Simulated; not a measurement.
Reactions of C3H8AlN (`CC=C[NH][AlH2]`).

Isolated molecules relaxed with PBE0-D4/def2-TZVP; ΔE leaves out vibrations. CBS: MP2 limit from def2 TZ/QZ plus the TZ coupled-cluster correction, frozen cores. This one scheme is used for every species. Double bonds are as drawn, so ΔE can hold a change between cis and trans. DFT in def2-TZVPP. One conformer a species, not always the lowest.

| reaction | PBE-D4 (kcal/mol) | PBE0-D4 (kcal/mol) | CCSD(T)/CBS(def2) (kcal/mol) |
| --- | --- | --- | --- |
| `C/C=C\[NH][AlH2]` + H–F → `C/C=C\F` + `[NH2][AlH2]` | 6.8 | 7.2 | 7.8 |
| `C/C=C\[NH][AlH2]` + dimethylamine → `C[N](C)[AlH2]` + `C/C=C/N` | 1.3 | 1.7 | 2.0 |
| `C/C=C\[NH][AlH2]` + H₂ → `[AlH3]` + `C/C=C/N` | 21.3 | 20.2 | 21.9 |
| `C/C=C\[NH][AlH2]` + H₂O → `C/C=C/O` + `[NH2][AlH2]` | 4.7 | 4.9 | 5.6 |
| `C/C=C\[NH][AlH2]` + `O=CN[SiH3]` → `O=C[N]([AlH2])[SiH3]` + `C/C=C/N` | 3.7 | 3.3 | 3.0 |
| `C/C=C\[NH][AlH2]` + HCl → `[AlH2][Cl]` + `C/C=C/N` | -14.5 | -15.6 | -14.8 |
| `C/C=C\[NH][AlH2]` + `N[Si]1(Cl)CO1` → `[AlH2][NH][Si]1(Cl)CO1` + `C/C=C/N` | 0.1 | -0.2 | -0.2 |
| `C/C=C\[NH][AlH2]` + `C=N` → `C=[N][AlH2]` + `C/C=C/N` | 4.5 | 5.0 | 6.6 |

Largest T1 diagnostic: 0.015, for `O=C[N]([AlH2])[SiH3]`.

Wall-clock times of runs on species here (2 to 13 atoms): PBE0-D4/def2-TZVPP single point (19 runs), 0.05 to 6 s each; PBE0-D4/def2-TZVP vibrational analysis (14 runs), 0.15 s to 5.2 min each. They ran on 2 to 4 threads of various Arm Neoverse and Intel Xeon processors (where recorded). Some hosts were shared, so the times are rough. The program was a development build.
